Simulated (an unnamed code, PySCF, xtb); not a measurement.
Energy difference R1 + R2 → P1, each structure at its B3LYP-D3(BJ)/def2-TZVP stationary point, reached from a drawn start (curvature not checked).
P1, H2O3S (SMILES O.O=[S+][O-]) (charge 0, multiplicity 1):
| atom | x (Å) | y (Å) | z (Å) |
|---|---|---|---|
| O | 1.2346 | -1.4234 | 0.4828 |
| S | 0.0000 | -1.4501 | -0.2596 |
| O | -1.2344 | -1.4232 | 0.4833 |
| O | -0.0001 | 1.2409 | -0.5728 |
| H | 0.7693 | 1.5281 | -0.0671 |
| H | -0.7693 | 1.5277 | -0.0666 |
R1: H2O (SMILES O), charge 0, multiplicity 1.
R2, SO2 (SMILES O=S=O) (charge 0, multiplicity 1):
```xyz
3

S      0.000     0.000     0.488
O      0.000     1.239    -0.244
O      0.000    -1.239    -0.244
```

```tsv
level	reaction energy (kJ/mol)
GFN2-xTB	-40.0
HF/aug-cc-pV(D+d)Z	-15.0
SVWN5/def2-TZVPPD	-33.6
PBE/def2-TZVPPD	-17.2
PBE-D3(BJ)/def2-TZVPPD	-21.2
r2SCAN/def2-TZVPPD	-21.4
r2SCAN-D4/def2-TZVPPD	-22.5
B3LYP/def2-TZVPPD	-13.9
B3LYP-D4/def2-TZVPPD	-20.4
PBE0/def2-TZVPPD	-17.5
BHLYP-D4/def2-TZVPPD	-22.2
CAM-B3LYP/def2-TZVPPD	-17.8
CAM-B3LYP-D4/def2-TZVPPD	-21.4
B2PLYP/def2-TZVPPD	-14.7
B2PLYP-D4/def2-TZVPPD	-17.6
MP2/CBS(aug-cc-pV(T+d)Z, aug-cc-pV(Q+d)Z)	-16.9
SCS-MP2/aug-cc-pV(Q+d)Z	-14.7
CCSD/aug-cc-pV(T+d)Z	-17.5
CCSD(T)/aug-cc-pV(T+d)Z	-18.4
MP2/CBS(aug-cc-pV(T+d)Z, aug-cc-pV(Q+d)Z) + ΔCCSD(T)/aug-cc-pV(T+d)Z	-17.9
```

P less R. No zero-point or thermal terms. One arrangement of each flexible species, with no search for the lowest. No counterpoise correction.

Cores are frozen in the correlated methods. CBS(a, b) extrapolates the correlation energy as X⁻³ and adds the Hartree–Fock energy of set b.

The values were computed with the unnamed code (Gaussian orbitals); PySCF for the D3/D4 terms; xtb for the GFN methods. Each number belongs to the level named beside it.

The unnamed code is a program for electronic structure.
